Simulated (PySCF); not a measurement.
Job file and geometry (Å, from GFN2-xTB) of an NMR shielding run on SMILES CC[Si@H](C#N)[SiH2]C(Cl)Cl, C₄H₉Cl₂NSi₂, GIAO PBE0/pcSseg-1 NMR shielding, non-relativistic, gas phase in PySCF; density fitting, a coarse starting grid and PySCF grid level 2 are the driver's defaults:

```
$ OMP_NUM_THREADS=1 python probes_run.py task.json out

{"job": {"kind": "nmr", "xc": "PBE0", "basis": "pcSseg-1"}, "charge": 0, "multiplicity": 1}
C     -2.953217    -0.305567     0.840183
C     -1.778868    -0.794837    -0.002665
Si    -0.112979    -0.006131     0.494677
C     -0.364447     1.843502     0.308710
N     -0.499308     2.972451     0.164394
Si     1.602298    -0.653204    -0.939091
C      3.078892     0.543778    -0.617578
Cl     4.473678     0.064679    -1.605052
Cl     3.509840     0.459603     1.108098
H     -2.802063    -0.547365     1.889698
H     -3.062608     0.773044     0.753465
H     -3.882171    -0.770002     0.514240
H     -1.703985    -1.881022     0.083741
H     -1.986149    -0.585388    -1.054475
H      0.100586    -0.169906     1.941419
H      1.345547    -0.541796    -2.380213
H      2.140341    -1.988645    -0.675648
H      2.885856     1.593122    -0.835559
```

Problem. Write the output of this run.

Solution. 
```
coarse grid: 17488 points
cycle   1  E = -1710.9563907033  dE =  7.146e-01  |g| = 5.495e-01  |ddm| = 3.894e+00
cycle   2  E = -1710.8059902045  dE =  1.504e-01  |g| = 9.772e-01  |ddm| = 1.265e+00
cycle   3  E = -1711.0302056619  dE = -2.242e-01  |g| = 1.901e-01  |ddm| = 7.886e-01
cycle   4  E = -1711.0373505905  dE = -7.145e-03  |g| = 6.540e-02  |ddm| = 1.543e-01
cycle   5  E = -1711.0382119697  dE = -8.614e-04  |g| = 2.146e-02  |ddm| = 5.947e-02
cycle   6  E = -1711.0383272491  dE = -1.153e-04  |g| = 4.121e-03  |ddm| = 2.120e-02
cycle   7  E = -1711.0383312648  dE = -4.016e-06  |g| = 1.304e-03  |ddm| = 5.117e-03
final grid: 151520 points
cycle   8  E = -1711.0881397288  dE = -3.452e-05  |g| = 8.661e-03  |ddm| = 2.428e-02
cycle   9  E = -1711.0881283493  dE =  1.138e-05  |g| = 1.064e-02  |ddm| = 1.505e-02
cycle  10  E = -1711.0881569004  dE = -2.855e-05  |g| = 1.415e-03  |ddm| = 9.052e-03
cycle  11  E = -1711.0881572304  dE = -3.300e-07  |g| = 6.467e-04  |ddm| = 1.472e-03
cycle  12  E = -1711.0881573196  dE = -8.921e-08  |g| = 1.859e-04  |ddm| = 4.703e-04
cycle  13  E = -1711.0881573265  dE = -6.888e-09  |g| = 5.249e-05  |ddm| = 1.458e-04
cycle  14  E = -1711.0881573272  dE = -6.571e-10  |g| = 1.229e-05  |ddm| = 5.362e-05
converged SCF energy = -1711.0881573272

GIAO shielding tensors (ppm)
atom      isotropic    diamagn.    paramagn.     s11        s22        s33       span
  0 C      174.104     244.337     -70.233    164.662    169.134    188.517     23.855
  1 C      178.460     254.141     -75.681    171.162    179.013    185.206     14.045
  2 Si     409.388     880.835    -471.447    373.107    390.724    464.332     91.225
  3 C       63.453     264.785    -201.332    -51.502    -46.820    288.680    340.182
  4 N     -101.220     338.659    -439.879   -307.687   -292.478    296.506    604.193
  5 Si     396.132     878.955    -482.824    350.075    376.242    462.077    112.002
  6 C      115.873     249.857    -133.984     69.384    136.794    141.440     72.056
  7 Cl     700.930    1142.981    -442.051    408.078    684.450   1010.261    602.183
  8 Cl     708.641    1146.058    -437.418    420.163    707.970    997.789    577.626
  9 H       30.660      28.004       2.656     26.101     28.809     37.071     10.970
 10 H       30.199      28.535       1.664     25.047     29.877     35.674     10.627
 11 H       30.148      26.434       3.714     24.693     27.361     38.388     13.695
 12 H       30.993      31.670      -0.677     25.345     30.255     37.379     12.034
 13 H       30.771      32.510      -1.739     25.618     30.171     36.526     10.908
 14 H       27.186      29.121      -1.935     24.028     26.454     31.075      7.046
 15 H       27.264      29.014      -1.750     23.007     26.524     32.260      9.253
 16 H       27.495      28.377      -0.882     24.013     27.218     31.254      7.241
 17 H       25.812      29.144      -3.332     21.012     26.360     30.065      9.054
```

Problem. Turn these shieldings into chemical shifts. Chemical shifts δ = σref − σ; ¹³C (σ = 186.93 ppm) and ²⁹Si (σ = 349.16 ppm) and ¹H (σ = 31.72 ppm) against TMS; ¹⁵N (σ = 267.73 ppm) against NH3; HCl for ³⁵Cl (σ = 949.78 ppm), all at this level.

Solution. Averaging equivalent atoms: C 3: 123.5; C 6: 71.1; C 0: 12.8; C 1: 8.5; Si 5: -47.0; Si 2: -60.2; N 4: 368.9; Cl 7: 249; Cl 8: 241; H 17: 5.90; H 14: 4.53; H 15: 4.45; H 16: 4.22; H 9/10/11: 1.38; H 13: 0.95; H 12: 0.72 ppm. Experimental scales use liquid or dissolved standards, which lie at an offset from isolated NH3 (liquid NH3: subtract about 20 ppm). Unscaled 15N shifts of sp2 nitrogen come out 20 to 40 ppm too high even then.

Size and cost of the density-fitted run: 226 basis functions, 27 s wall time on 1 thread of an AMD EPYC 9R45 96-Core, shared host; peak memory 1.1 GiB.
